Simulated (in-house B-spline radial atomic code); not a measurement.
Configurations of Am²⁺, with energies counted from [Rn] 5f7. Computed with an all-electron radial atomic-structure program (B-spline basis): Dirac-Hartree-Fock, average of configuration, Fermi nucleus of rms radius 5.9048 fm. Energies include first-order Breit, QED and recoil terms.

Occupations are held fixed; configurations that lie above the ionisation limit could autoionise.

```csv
configuration,E - E(ref) (eV),highest orbital,its <r> (bohr)
[Rn] 5f6 7p1,5.5798,7p3/2,4.545
[Rn] 5f6 9g1,17.69,9g7/2,37.08
[Xe] 4f14 5d10 5f7 6s2 6p5 7g1,39.388,7g7/2,21.1
[Xe] 4f14 5d9 5f7 6s2 6p6 7s1,116.61,7s1/2,3.455
[Xe] 4f14 5d9 5f7 6s2 6p6 7p1,121.46,7p3/2,4.528
[Xe] 4f14 5d9 5f7 6s2 6p6 9s1,129.45,9s1/2,10.86
[Xe] 4f14 5d9 5f7 6s2 6p6 10p1,131.81,10p3/2,18.47
```

Question: Order these further configurations by energy, lowest first.
A. [Xe] 4f14 5d10 5f7 6s2 6p5 7s1
B. [Xe] 4f14 5d9 5f7 6s2 6p6 8s1
C. [Xe] 4f14 5d10 5f7 6s2 6p5 9s1
D. [Rn] 5f6 8p1
E. [Rn] 5f6 9p1

Answer: D (11.72 eV), E (14.429 eV), A (23.591 eV), C (36.24 eV), B (125.81 eV).

Question: How far above the reference does [Xe] 4f14 5d10 5f7 6s2 6p5 8s1 lie?

Answer: 32.639 eV; its least bound orbital is 8s1/2 with <r> = 6.738 bohr.

Question: How far above the reference does [Xe] 4f14 5d10 5f7 6s2 6p5 9d1 lie?

Answer: 38.31 eV; its least bound orbital is 9d5/2 with <r> = 16.32 bohr.

Timing: 15 timed runs behind this took 2.1 to 8 s of wall time each (median 2.3 s), on one thread (processor not recorded).
